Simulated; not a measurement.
A set of 12 reactions (ligand exchange), with CCSD(T)/CBS values in kJ/mol:

| reaction | ΔE |
| --- | --- |
| `[SiH3][S][GaH][SiH3]` + H₂S → `[SiH3][GaH][SH]` + `[SiH3]S` | 6.8 |
| `[F][Ge]([F])([SiH3])[Cl]` + H₂Se → `[F][Ge]([F])([Cl])[SeH]` + SiH₄ | -30.9 |
| `[CH3][W](=[NH])(=[NH])[F]` + HCl → `[CH3][W](=[NH])(=[NH])[Cl]` + H–F | -14.6 |
| `[F][Sn]([F])([F])[SH]` + CH₃OH → `C[O][Sn]([F])([F])[F]` + H₂S | 46.7 |
| `[CH3][GeH2][GeH3]` + H₂Se → `[GeH3][SeH]` + `[CH3][GeH3]` | -23.5 |
| `C[Si]C` + H–F → `C[Si]F` + CH₄ | -177.3 |
| `O=C[CH2][ZnH]` + `O[SiH2]F` → `F[SiH2][O][ZnH]` + `CC=O` | -84.0 |
| `C=C[Si](F)(Cl)Cl` + H–F → `C=C[Si](F)(F)Cl` + HCl | -48.7 |
| `[F][Ge][SH]` + H₂S → `[SH][Ge][SH]` + H–F | 6.8 |
| `[CH3][InH][CH2]O` + PH₃ → `[CH3][InH][PH2]` + CH₃OH | -98.0 |
| `CB(N)Cl` + `O[SiH3]` → `NB(Cl)O[SiH3]` + CH₄ | -109.5 |
| `O[SiH2]C[SiH](O)Cl` + `[NH2][GeH2][OH]` → `[OH][GeH2][NH][SiH](O)Cl` + `C[SiH2]O` | -66.7 |

Program: an electronic-structure code. Geometries: PBE0-D4/def2-TZVP. ΔE: electronic, gas phase. CCSD(T)/CBS is the MP2 limit (def2-TZVPP, def2-QZVPP) plus CCSD(T) − MP2 in def2-TZVPP, frozen cores. This one scheme is used for every species. DFT in def2-TZVPP. B3LYP here is the variant with VWN-RPA as its local correlation; programs differ in this. def2 core potentials past Kr. For Ga, Ge, In, Se, Sn, W outer-core shells are correlated without core-valence functions, which leaves a few kJ/mol of doubt a bond. Scalar relativity is left out up to krypton. One conformer a species, not always the lowest.

Task: Give the mean, mean absolute and largest difference (level minus CCSD(T)/CBS, kJ/mol) for: r2SCAN-D4, PBE0-D4, ωB97X-V, B2PLYP, PBE, r2SCAN, B3LYP, HF/def2-TZVPP, MP2/def2-TZVPP, SCS-MP2/def2-TZVPP, HF/def2-QZVPP, MP2/def2-QZVPP, SCS-MP2/def2-QZVPP, CCSD/CBS(def2). (Estimate.)

Result: The calculation gave: 
| level | mean | mean absolute | largest |
| --- | --- | --- | --- |
| r2SCAN-D4 | 1.0 | 4.4 | 14.2 |
| PBE0-D4 | 3.4 | 4.9 | 11.9 |
| ωB97X-V | 1.9 | 4.9 | 18.9 |
| B2PLYP | -1.2 | 4.8 | -12.6 |
| PBE | 5.2 | 6.7 | 16.2 |
| r2SCAN | 0.9 | 4.8 | 15.3 |
| B3LYP | 0.4 | 7.7 | 19.6 |
| HF/def2-TZVPP | -6.5 | 13.4 | 22.0 |
| MP2/def2-TZVPP | -2.2 | 3.5 | -15.6 |
| SCS-MP2/def2-TZVPP | -2.7 | 4.2 | -8.8 |
| HF/def2-QZVPP | -7.1 | 14.3 | 24.7 |
| MP2/def2-QZVPP | -2.3 | 3.9 | -17.6 |
| SCS-MP2/def2-QZVPP | -2.8 | 3.8 | -7.1 |
| CCSD/CBS(def2) | -0.4 | 1.9 | 3.8 |

The largest T1 diagnostic in the set is 0.020, for `[CH3][W](=[NH])(=[NH])[F]` (customary mark 0.02).

CCSD(T)/CBS is a level of theory with its own doubt, and the functionals carry their triple-zeta basis error, so these figures describe this set and don't rank the functionals.

Wall times of runs on species here (2 to 13 atoms): PBE0-D4/def2-TZVPP single point (39 runs), 0.15 to 8 s each on 2 to 4 threads, plus one NVIDIA H100 GPU for 2 of the runs; wB97X-V/def2-TZVPP single point (39 runs), 0.4 to 11 s each on 2 to 4 threads, plus one NVIDIA H100 GPU for 2 of the runs; MP2/def2-QZVPP single point (23 runs), 4.3 to 28 s each on 2 to 4 threads, plus one NVIDIA H100 GPU for 2 of the runs; PBE0-D4/def2-TZVP vibrational analysis (34 runs), 1.2 s to 2.7 min each on 2 to 4 threads. They ran on various AMD EPYC, Arm Neoverse and Intel Xeon processors (where recorded). Some hosts and some GPUs were shared with other jobs. The program was a development build.
